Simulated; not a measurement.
## Redistribution: GeH2(CH3)(SH) + GeH3(SH) → GeH2(SH)2 + GeH3(CH3)

Species: GeH2(CH3)(SH), singlet; GeH3(SH), singlet; GeH2(SH)2, singlet; GeH3(CH3) (methyl germane), singlet. The partners trade CH3 for SH; both sit on Ge, so the bond types are kept.

Shapes, held fixed at every level: PBE0-D4/def2-TZVP. Flexible molecules stand in one conformer, not always the lowest. Programs: an electronic-structure code. The zero-point and thermal change to 298 K, harmonic and unscaled (PBE0-D4/def2-TZVP), is +0.1 kJ/mol.

Q: Estimate ΔH(298 K) of this reaction.

A: The highest level, CCSD(T)/def2-TZVPP, gives ΔH(298 K) = +0.3 kJ/mol; the levels span -1.5 to +3.5. That is about zero within the method's error. They disagree on the sign: 5 of 8 are positive. The column of differences is taken from that level and isn't an error. No measured value is set beside it here. Relativity is left out for Ge. Outer-core shells of Ge are correlated, in sets that cover them unevenly. Core time is wall time times threads, on shared x86 and Arm servers, and rough.

```tsv
level	kind	ΔH(298 K) (kJ/mol)	less CCSD(T)/def2-TZVPP	core time (sum over the molecules)
HF/def2-SVP	Hartree–Fock	+3.5	+3.2	–
BHLYP-D4/def2-TZVPP	global hybrid	+0.6	+0.3	22 s
PBE0-D4/def2-TZVPP	global hybrid	-0.5	-0.8	22 s
r2SCAN0-D4/def2-TZVPP	global hybrid	+0.1	-0.2	37 s
wB97M-V/def2-TZVPP	range-separated hybrid	+0.4	+0.1	73 s
B2PLYP/def2-TZVPP	double hybrid	-0.3	-0.6	37 s
MP2/def2-SVP	perturbation theory	-1.5	-1.8	–
CCSD(T)/def2-TZVPP	coupled cluster or CI	+0.3	0.0	3.7 min
```

Timing: 32 timed runs behind this (inputs of 6 to 9 atoms) needed 1.1 to 91 s of wall time each (median 3.9 s), on 2 to 4 threads of AMD EPYC 7R13 or Arm Neoverse V2 (where recorded), plus one NVIDIA H100 GPU for one of the runs. Some hosts and some GPUs were shared, and the program was a development build.
